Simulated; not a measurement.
All-electron atom: the nobelium ion No+ in [Rn] 5f14 7s1.

All-electron calculation, Dirac Kohn-Sham, BP86, spin-unpolarised, spherical densities, point nucleus. Program: a radial shooting solver on a logarithmic mesh with Libxc functionals.

Energy parts (eV):
total: -1001792.48
kinetic: 1320889.45
electron-nucleus: -2673916.80
Hartree: 367220.80
exchange-correlation: -15985.93

Orbitals (lengths in bohr, moments of r in powers of bohr):
| orbital | occ. | eigenvalue (eV) | <r^2> |
|---|---|---|---|
| 1s1/2 | 2 | -150020.4 | 0.0001915 |
| 2s1/2 | 2 | -29185.67 | 0.002774 |
| 2p1/2 | 2 | -28211.07 | 0.001864 |
| 2p3/2 | 4 | -21709.19 | 0.003019 |
| 3s1/2 | 2 | -7600.327 | 0.01808 |
| 3p1/2 | 2 | -7161.679 | 0.01608 |
| 3p3/2 | 4 | -5623.183 | 0.02209 |
| 3d3/2 | 4 | -4966.941 | 0.01636 |
| 3d5/2 | 6 | -4676.943 | 0.01792 |
| 4s1/2 | 2 | -2049.212 | 0.08221 |
| 4p1/2 | 2 | -1846.623 | 0.08104 |
| 4p3/2 | 4 | -1425.288 | 0.1064 |
| 4d3/2 | 4 | -1115.679 | 0.1031 |
| 4d5/2 | 6 | -1042.001 | 0.1107 |
| 4f5/2 | 6 | -634.0889 | 0.09902 |
| 4f7/2 | 8 | -613.3814 | 0.1025 |
| 5s1/2 | 2 | -478.2733 | 0.3328 |
| 5p1/2 | 2 | -394.0937 | 0.3538 |
| 5p3/2 | 4 | -283.1347 | 0.4656 |
| 5d3/2 | 4 | -162.5977 | 0.5581 |
| 5d5/2 | 6 | -146.3740 | 0.6039 |
| 6s1/2 | 2 | -70.7804 | 1.631 |
| 6p1/2 | 2 | -45.7989 | 2.050 |
| 6p3/2 | 4 | -29.2621 | 3.079 |
| 5f5/2 | 6 | -14.0501 | 1.332 |
| 5f7/2 | 8 | -11.7165 | 1.469 |
| 7s1/2 | 1 | -10.0003 | 12.89 |

The highest occupied level is 7s1/2 at -10.000 eV. The density falls to 0.001 e/bohr^3 at r = 4.30 bohr. For comparison, the ionisation energy in NIST's Atomic Spectra Database is 12.93 eV (theoretical). In exact Kohn-Sham theory the highest level is minus the ionisation energy, but local and semilocal functionals leave it too shallow, through self-interaction and a potential that decays too fast; potentials with the right tail come closer. Summed over all electrons, <r^2> = 65.00 bohr^2, which gives a Langevin (diamagnetic) susceptibility term of -51.5 x 10^-6 cm^3/mol.

Beside tabulated values, note that spin-unpolarised runs miss the spin-polarisation part of the exchange energy of open shells.

The run behind this took 0.25 s of wall time on one thread (processor not recorded).
